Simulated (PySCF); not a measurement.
# Ionisation energy along the 10-electron series

Calculated with PySCF 2.14 and a two-component X2C-1e Hamiltonian (Gaussian nucleus, no Breit or QED terms), each ion in its own even-tempered basis scaled to its charge; GMP2 freezes nothing and drops the highest virtual spinors. Values in eV. NIST values: (m) measured, (s) semi-empirical, (t) theoretical.

```csv
ion,configuration,GHF (spin-free),GMP2 (spin-free),GHF (screened spin-orbit),GMP2 (screened spin-orbit),NIST
Cf(88+),[Ne],30419.8,30421.7,29064.9,29066.7,29000 ± 300 (t)
Es(89+),[Ne],31137.8,31139.7,29721.2,29723.0,29700 ± 300 (t)
Fm(90+),[Ne],31866.0,31867.9,30385.4,30387.2,30300 ± 300 (t)
```

Between Z = 98 and Z = 100 the GMP2 (screened spin-orbit) value grows as Z to the power 2.20.
